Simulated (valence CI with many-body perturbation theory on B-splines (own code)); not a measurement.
# E1 transitions of Ds104+

Level of theory: valence CI with perturbative core correlation (CI+MBPT): four valence electrons over a frozen Dirac-Fock core [He], radial functions for each j: 11 s, 11 p, 9 d, 7 f, 5 g, 2 h, 1 i, with the one-electron correlation potential Σ1, the two-electron term Σ2, the three-electron term Σ3, Breit, model QED; selected CI, second order for the rest (own B-spline code, finite nucleus).

The last digits are not significant, and no measured levels were compared; by estimate large intervals hold to a few tenths of a per cent, small ones and those within an open d or f shell to about a per cent. Among the levels kept, up to 260 cm⁻¹ of a level comes from second order outside the variational space, and about a tenth of that is noise between levels of different J, which matters for small intervals.

Lines 151 to 200 of 207 in falling wavelength, among levels below 37853 eV, chosen from the strongest by gf and those to the six lowest levels. Wavelengths and rates use the calculated energies. Electric multipoles are in the length gauge, E1 and E2 with the static RPA response of the core. Weak lines are less certain than strong ones. Lines between different terms over intervals too small for the method are left out, as are lines whose strength nearly cancels. The highest levels of a list are the least certain.

Levels are named by their leading jj configuration (3d3/2^4 stands for four electrons in 3d with j = 3/2), which in mixed levels can hold well under half, so a name can repeat and another be missing. Letters in brackets count levels of one name in rising energy.

```
λ vac (Å)                       Upper                       Lower   A (s⁻¹)  S (a.u.)
    1.059      (2s^2 2p1/2 3d3/2) J=1          (2s^2 2p3/2^2) J=0  5.25e+09  9.24e-09
    1.051      (2s^2 2p1/2 3d3/2) J=2          (2s^2 2p3/2^2) J=2  1.54e+10  4.40e-08
    1.049      (2s^2 2p1/2 3d3/2) J=1          (2s^2 2p3/2^2) J=2  8.98e+07  1.53e-10
    1.040      (2s 2p1/2^2 3d3/2) J=2  (2s 2p1/2 2p3/2^2) J=2 [a]  1.41e+10  3.91e-08
    1.015      (2s 2p1/2^2 3p3/2) J=2          (2s^2 2p3/2^2) J=2  3.79e+07  9.80e-11
    1.014      (2s 2p1/2^2 3p3/2) J=1          (2s^2 2p3/2^2) J=2  2.14e+09  3.30e-09
   0.9974      (2s^2 2p1/2 3d5/2) J=3          (2s^2 2p3/2^2) J=2  2.71e+08  9.30e-10
   0.9974      (2s^2 2p1/2 3d5/2) J=2          (2s^2 2p3/2^2) J=2  3.41e+09  8.36e-09
   0.6813      (2s^2 2p1/2 3p1/2) J=1      (2s 2p1/2^2 2p3/2) J=1  5.49e+11  2.57e-07
   0.6769      (2s^2 2p1/2 3p1/2) J=0      (2s 2p1/2^2 2p3/2) J=1  3.98e+13  6.09e-06
   0.6753      (2s^2 2p1/2 3p1/2) J=1      (2s 2p1/2^2 2p3/2) J=2  1.09e+12  4.96e-07
   0.6674         (2s 2p1/2^2 3s) J=1      (2s 2p1/2^2 2p3/2) J=1  3.30e+14  1.45e-04
   0.6643         (2s 2p1/2^2 3s) J=0      (2s 2p1/2^2 2p3/2) J=1  1.93e+15  2.79e-04
   0.6617         (2s 2p1/2^2 3s) J=1      (2s 2p1/2^2 2p3/2) J=2  1.70e+15  7.29e-04
   0.6610         (2s^2 2p1/2 3s) J=1      (2s^2 2p1/2 2p3/2) J=2  1.68e+15  7.19e-04
   0.6607         (2s^2 2p1/2 3s) J=0      (2s^2 2p1/2 2p3/2) J=1  2.02e+15  2.88e-04
   0.6606         (2s^2 2p1/2 3s) J=1      (2s^2 2p1/2 2p3/2) J=1  3.35e+14  1.43e-04
   0.6377      (2s 2p1/2^2 3p1/2) J=1      (2s^2 2p1/2 2p3/2) J=2  1.09e+12  4.17e-07
   0.6373      (2s 2p1/2^2 3p1/2) J=1      (2s^2 2p1/2 2p3/2) J=1  3.27e+11  1.25e-07
   0.6371      (2s 2p1/2^2 3p1/2) J=0      (2s^2 2p1/2 2p3/2) J=1  8.92e+12  1.14e-06
   0.5909         (2p1/2 2p3/2^3) J=1      (2s 2p1/2^2 2p3/2) J=1  8.33e+11  2.54e-07
   0.5906         (2p1/2 2p3/2^3) J=2      (2s 2p1/2^2 2p3/2) J=1  7.32e+10  3.72e-08
   0.5895  (2s 2p1/2 2p3/2^2) J=1 [a]          (2s^2 2p1/2^2) J=0  5.94e+11  1.80e-07
   0.5894  (2s 2p1/2 2p3/2^2) J=1 [b]          (2s^2 2p1/2^2) J=0  6.62e+10  2.01e-08
   0.5891            (2s 2p3/2^3) J=2      (2s^2 2p1/2 2p3/2) J=2  1.18e+11  5.96e-08
   0.5888            (2s 2p3/2^3) J=2      (2s^2 2p1/2 2p3/2) J=1  7.59e+10  3.82e-08
   0.5864         (2p1/2 2p3/2^3) J=1      (2s 2p1/2^2 2p3/2) J=2  1.17e+11  3.48e-08
   0.5861         (2p1/2 2p3/2^3) J=2      (2s 2p1/2^2 2p3/2) J=2  1.26e+11  6.24e-08
   0.5846            (2s 2p3/2^3) J=1      (2s^2 2p1/2 2p3/2) J=2  1.21e+11  3.58e-08
   0.5843            (2s 2p3/2^3) J=1      (2s^2 2p1/2 2p3/2) J=1  8.47e+11  2.50e-07
   0.5837      (2s^2 2p1/2 3p3/2) J=2      (2s 2p1/2^2 2p3/2) J=1  8.15e+11  4.00e-07
   0.5836      (2s^2 2p1/2 3p3/2) J=1      (2s 2p1/2^2 2p3/2) J=1  1.84e+11  5.42e-08
   0.5793      (2s^2 2p1/2 3p3/2) J=2      (2s 2p1/2^2 2p3/2) J=2  1.35e+11  6.45e-08
   0.5792      (2s^2 2p1/2 3p3/2) J=1      (2s 2p1/2^2 2p3/2) J=2  5.16e+10  1.49e-08
   0.5668      (2s 2p1/2^2 3d3/2) J=1      (2s 2p1/2^2 2p3/2) J=1  1.06e+15  2.86e-04
   0.5667      (2s 2p1/2^2 3d3/2) J=2      (2s 2p1/2^2 2p3/2) J=1  1.03e+14  4.62e-05
   0.5626      (2s 2p1/2^2 3d3/2) J=1      (2s 2p1/2^2 2p3/2) J=2  2.22e+14  5.85e-05
   0.5626      (2s 2p1/2^2 3d3/2) J=2      (2s 2p1/2^2 2p3/2) J=2  1.24e+15  5.47e-04
   0.5623      (2s^2 2p1/2 3d3/2) J=2      (2s^2 2p1/2 2p3/2) J=2  1.21e+15  5.29e-04
   0.5620      (2s^2 2p1/2 3d3/2) J=2      (2s^2 2p1/2 2p3/2) J=1  1.35e+14  5.93e-05
   0.5616      (2s^2 2p1/2 3d3/2) J=1      (2s^2 2p1/2 2p3/2) J=2  2.18e+14  5.71e-05
   0.5614      (2s^2 2p1/2 3d3/2) J=1      (2s^2 2p1/2 2p3/2) J=1  1.12e+15  2.93e-04
   0.5518      (2s 2p1/2^2 3p3/2) J=2      (2s^2 2p1/2 2p3/2) J=2  3.85e+12  1.60e-06
   0.5516      (2s 2p1/2^2 3p3/2) J=2      (2s^2 2p1/2 2p3/2) J=1  3.64e+13  1.51e-05
   0.5514      (2s 2p1/2^2 3p3/2) J=1      (2s^2 2p1/2 2p3/2) J=2  4.63e+11  1.15e-07
   0.5512      (2s 2p1/2^2 3p3/2) J=1      (2s^2 2p1/2 2p3/2) J=1  1.36e+12  3.38e-07
   0.5506      (2s 2p1/2^2 3d5/2) J=2      (2s 2p1/2^2 2p3/2) J=1  7.04e+15  2.90e-03
   0.5472      (2s 2p1/2^2 3d5/2) J=3      (2s 2p1/2^2 2p3/2) J=2  7.86e+15  4.45e-03
   0.5467      (2s 2p1/2^2 3d5/2) J=2      (2s 2p1/2^2 2p3/2) J=2  7.33e+14  2.95e-04
   0.5465      (2s^2 2p1/2 3d5/2) J=3      (2s^2 2p1/2 2p3/2) J=2  7.87e+15  4.44e-03
```

Cost: the run behind this took 3.1 min on one thread of Arm Neoverse V1. The host was shared, so the time is rough.
